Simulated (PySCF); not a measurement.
Caution: the restricted solution is unstable towards spin-unrestricted or complex orbitals, so a lower solution exists.

```xyz
3

N      1.2109     0.1606     0.0000
C      0.0000     0.0001     0.0000
N     -1.2108    -0.1607     0.0000
```

Charge 0, multiplicity 1.

### Question
Give the Mulliken and meta-Löwdin atomic charges from B3LYP-D3(BJ)/def2-TZVP (PySCF).

### Answer

```csv
atom,Mulliken (e),meta-Löwdin (e)
N1,-0.05,-0.11
C2,0.11,0.22
N3,-0.05,-0.11
```
